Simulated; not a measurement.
Program: an electronic-structure code. Geometries: PBE0-D4/def2-TZVP. ΔE: electronic, gas phase. CCSD(T)/CBS adds triple-zeta CCSD(T) − MP2 to the extrapolated MP2 energy (def2 sets, frozen cores). DFT in def2-TZVPP. B3LYP here is the variant with VWN-RPA as its local correlation; programs differ in this. One conformer a species, not always the lowest.

Reaction (redistribution): `B[SiH2]N=C` + `CNBO` → `C=N[SiH2]NC` + `BBO`

| level | ΔE (eV) |
| --- | --- |
| PBE-D4 | 0.74 |
| PBE0-D4 | 0.72 |
| B2PLYP | 0.68 |
| PBE0 | 0.74 |
| B3LYP | 0.70 |
| SCS-MP2/def2-TZVPP | 0.64 |
| SCS-MP2/def2-QZVPP | 0.63 |
| HF/CBS(def2) | 0.62 |

Task: What does CCSD(T)/CBS give? (Estimate.)

Result: Computed: +0.66 eV. The listed levels differ from it by 0.08, 0.06, 0.02, 0.08, 0.04, -0.02, -0.03, -0.04 eV.

Largest T1 diagnostic among the species: 0.013.

The D4 term adds −0.03 eV with B3LYP and −0.02 eV with PBE0; it sums over pairs of atoms, weighted by their polarisabilities, and B3LYP, whose exchange is more repulsive, gets the larger term.

CCSD(T)/CBS has its own doubt, a few kJ/mol and more with outer-core shells, so smaller differences from it don't rank the levels.

Wall-clock times of runs on species here (7 to 13 atoms): PBE-D4/def2-TZVPP single point (4 runs), 1.1 to 2.5 s each on 2 to 4 threads; PBE0-D4/def2-TZVP vibrational analysis (3 runs), 35 s to 1.8 min each on 2 threads. They ran on various AMD EPYC and Arm Neoverse processors. The hosts were shared, and the program was a development build.
